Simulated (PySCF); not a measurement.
Positional isomers: butadiene amino+boryl. Isolated molecules, 0 K electronic values unless said otherwise. One relaxed conformer stands for each flexible species; it need not be the lowest. Strings in code marks are SMILES.

Quantity: electronic energy of isomers of C4H8BN relative to `B/C=C(\N)C=C`, in kcal/mol.

Level 1: PBE-D3(BJ)/def2-TZVP // PBE0-D4/def2-TZVP (PySCF)
Level 2: B3LYP/3-21G // PBE0-D4/def2-TZVP (PySCF)
Level 3: B3LYP/6-311+G** // PBE0-D4/def2-TZVP (PySCF)
Level 4: PBE/6-31G* // PBE0-D4/def2-TZVP (PySCF)

```tsv
species	level 2	level 3	level 4
`B/C=C\C=C/N`	5.13	3.84	3.84
`BC(=C)C(=C)N`	14.7	11.2	11.8
`B/C(C=C)=C\N`	2.40	2.58	1.89
`B/C=C/C=C/N`	0.57	-0.61	-0.58
`B/C=C/C=C\N`	1.85	0.80	0.96
`B/C=C/C(=C)N`	8.94	5.28	6.50
`B/C(N)=C/C=C`	7.90	5.04	5.43
`B/C(C=C)=C/N`	1.32	0.83	0.93
```

Task: What does level 1 give for each, and how far do the other levels lie from it on average?

Result: 
- `B/C=C\C=C/N`: 4.22
- `BC(=C)C(=C)N`: 11.9
- `B/C(C=C)=C\N`: 2.45
- `B/C=C/C=C/N`: -0.04
- `B/C=C/C=C\N`: 1.26
- `B/C=C/C(=C)N`: 6.37
- `B/C(N)=C/C=C`: 5.70
- `B/C(C=C)=C/N`: 0.95
Mean absolute difference from level 1, which has limits of its own, over these rows (drawn at random from the members that have all these levels): level 2 1.27 kcal/mol, level 3 0.51 kcal/mol, level 4 0.27 kcal/mol.
